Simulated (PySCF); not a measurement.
Isomers of C3H3F3SSi, mass 155.968 u with the commonest isotopes. Computed with CAM-B3LYP/def2-SVPD in PySCF (dipole) on a GFN2-xTB geometry, gas phase. One conformer each, none proved a minimum here; rigid rotors.

Problem. Order these by out-of-plane moment Σ m c² = (Ia + Ib − Ic)/2, largest first.
A. `[F:1][SiH2:2][C@H:3]([F:4])[C:5]([F:6])=[C:7]=[S:8]` with F1–Si2–C3–F4 -169°, Si2–C3–C5–F6 31°
B. `[F:1][C:2](=[C:3]=[S:4])[SiH2:5][CH:6]([F:7])[F:8]` with F1–C2–Si5–C6 180°, C2–Si5–C6–F7 58°
C. `[CH:1]#[C:2][Si@H:3]([SH:4])[C:5]([F:6])([F:7])[F:8]` with C2–Si3–S4–H -91°
D. `[F:1][C:2]([F:3])([F:4])[C:5]#[C:6][SiH2:7][SH:8]` with C6–Si7–S8–H -58°
E. `F[Si](F)(C(C)=C=S)F`

Solution. A (81.01 u·Å²), C (62.84 u·Å²), E (60.59 u·Å²), D (48.45 u·Å²), B (48.07 u·Å²).

Problem. Order these by rotational constant A, smallest first.
A. `[F:1][C:2](=[C:3]=[S:4])[SiH2:5][CH:6]([F:7])[F:8]` with F1–C2–Si5–C6 180°, C2–Si5–C6–F7 58°
B. `[CH:1]#[C:2][Si@H:3]([SH:4])[C:5]([F:6])([F:7])[F:8]` with C2–Si3–S4–H -91°
C. `CC(=C=S)[Si](F)(F)F`
D. `[F:1][C:2]([F:3])([F:4])[C:5]#[C:6][SiH2:7][SH:8]` with C6–Si7–S8–H -58°
E. `[F:1][SiH2:2][C@H:3]([F:4])[C:5]([F:6])=[C:7]=[S:8]` with F1–Si2–C3–F4 -169°, Si2–C3–C5–F6 31°

Solution. A (1468 MHz), B (1537 MHz), C (2251 MHz), E (2348 MHz), D (3226 MHz).

Problem. Order these by radius of gyration √(Σ m r²/M), largest first.
A. `[F:1][C:2]([F:3])([F:4])[C:5]#[C:6][SiH2:7][SH:8]` with C6–Si7–S8–H -58°
B. `[CH:1]#[C:2][Si@H:3]([SH:4])[C:5]([F:6])([F:7])[F:8]` with C2–Si3–S4–H -91°
C. `[F:1][SiH2:2][C@H:3]([F:4])[C:5]([F:6])=[C:7]=[S:8]` with F1–Si2–C3–F4 -169°, Si2–C3–C5–F6 31°
D. `[F:1][C:2](=[C:3]=[S:4])[SiH2:5][CH:6]([F:7])[F:8]` with F1–C2–Si5–C6 180°, C2–Si5–C6–F7 58°
E. `CC(=C=S)[Si](F)(F)F`

Solution. A (2.695 Å), C (2.327 Å), E (2.198 Å), D (2.116 Å), B (2.074 Å).

```csv
SMILES,point group,Ia (u·Å²),Ib (u·Å²),Ic (u·Å²),κ,μa (D),μb (D),μc (D)
F[SiH2][C@H](F)C(F)=C=S,C1,215.23,710.56,763.76,-0.94,0.17,0.25,0.85
FC(=C=S)[SiH2]C(F)F,Cs,344.17,402.44,650.48,0.39,1.83,1.05,0.01
FC(F)(F)C#C[SiH2]S,C1,156.67,1024.36,1084.12,-0.98,2.04,1.16,0.62
CC(=C=S)[Si](F)(F)F,near Cs,224.55,589.64,693.01,-0.83,1.83,2.15,0.03
C#C[Si@H](S)C(F)(F)F,C1,328.71,405.25,608.28,0.18,1.88,1.08,0.25
```

Time and hardware: 5 timed runs behind this (TDDFT CAM-B3LYP/def2-SVPD; inputs of 11 atoms) took 50 to 76 s of wall time each (median 73 s), on one thread of Arm Neoverse N1 or Arm Neoverse V1. The hosts were shared with other jobs.
